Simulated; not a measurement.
## Ligand exchange: C3H8 + BH(CH3)I → C3H7I + BH2(CH3)

Species: C3H8 `CCC`, singlet; BH(CH3)I, singlet; C3H7I (2-iodopropane) `CC(C)I`, singlet; BH2(CH3), singlet. The partners trade H for I: C–H and B–I bonds give way to C–I and B–H.

Shapes, held fixed at every level: PBE0-D4/def2-TZVP. Programs: an electronic-structure code. The zero-point and thermal change to 298 K, harmonic and unscaled (PBE0-D4/def2-TZVP), is -7.2 kJ/mol.

| level | kind | ΔH(298 K) (kJ/mol) | less CCSD(T)/def2-TZVPP |
| --- | --- | --- | --- |
| HF/def2-SVP | Hartree–Fock | +118.7 | +11.8 |
| SPW92/def2-TZVPP | LDA | +114.1 | +7.2 |
| B3LYP-D4/def2-TZVPP | global hybrid | +104.9 | -2.0 |
| PBE0-D4/def2-TZVPP | global hybrid | +112.3 | +5.4 |
| MP2/def2-SVP | perturbation theory | +117.3 | +10.4 |
| CCSD/def2-SVP | coupled cluster or CI | +118.4 | +11.5 |
| CCSD/def2-TZVPP | coupled cluster or CI | +108.1 | +1.2 |
| CCSD(T)/def2-TZVPP | coupled cluster or CI | +106.9 | 0.0 |

The highest level, CCSD(T)/def2-TZVPP, gives ΔH(298 K) = +106.9 kJ/mol; the levels span +104.9 to +118.7. The column of differences is taken from that level and isn't an error. No measured value is set beside it here. For atoms past krypton def2 sets carry core potentials with scalar relativity. Outer-core shells of I are correlated, in sets that cover them unevenly.

Timing: 24 timed runs behind this (inputs of 7 to 11 atoms) took 0.71 s to 2.6 min of wall time each (median 2.4 s), on 2 to 4 threads of Arm Neoverse V2 (where recorded). Some hosts were shared with other jobs. The program was a development build.
